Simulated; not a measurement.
CH3BF2O can be A, `OB(F)CF`, or B, `FBOCF`.

Program: an electronic-structure code. Geometries: PBE0-D4/def2-TZVP. ΔE: electronic, gas phase. CCSD(T)/CBS is the MP2 limit (def2-TZVPP, def2-QZVPP) plus CCSD(T) − MP2 in def2-TZVPP, frozen cores. Functionals use def2-TZVPP. Each species was taken in one conformer, which may not be the lowest.

Which is lower in electronic energy at CCSD(T)/CBS, and by how much? (Best estimate.)

The program gave: A, by 59.8 kJ/mol.

Give E(B) − E(A) in kJ/mol with CCSD(T)/def2-TZVPP, ωB97M-V, MP2/def2-TZVPP, LDA (SPW92), r2SCAN-D4, HF/def2-TZVPP, B2PLYP. (Best estimate.)

The calculation gave: CCSD(T)/def2-TZVPP 55.9, ωB97M-V 59.2, MP2/def2-TZVPP 57.7, LDA (SPW92) 59.7, r2SCAN-D4 59.5, HF/def2-TZVPP 45.9, B2PLYP 55.9. None reverses the order clearly.

Does the order hold for the free energy at 298.15 K (harmonic terms from PBE0-D4)? (Best estimate.)

Computed: Yes: G(B) − G(A) = +57.5 kJ/mol, for one conformer each.

Largest T1 diagnostic: 0.013.

At CCSD(T), def2-SVP lies −9.7 kJ/mol from the extrapolated value and def2-TZVPP −3.9 kJ/mol. In def2-TZVPP, CCSD(T) changes the Hartree–Fock value by +10.0 kJ/mol (the triples alone add −0.2 kJ/mol) and MP2 changes it by +11.7 kJ/mol.

Wall times of runs on species here (8 atoms): PBE0-D4/def2-TZVPP single point (2 runs), 1.1 to 4.8 s each; PBE0-D4/def2-TZVP vibrational analysis (2 runs), 46 s to 2.9 min each. They ran on 2 threads of AMD EPYC 9R45 or Arm Neoverse N1. The hosts were shared, and the program was a development build.
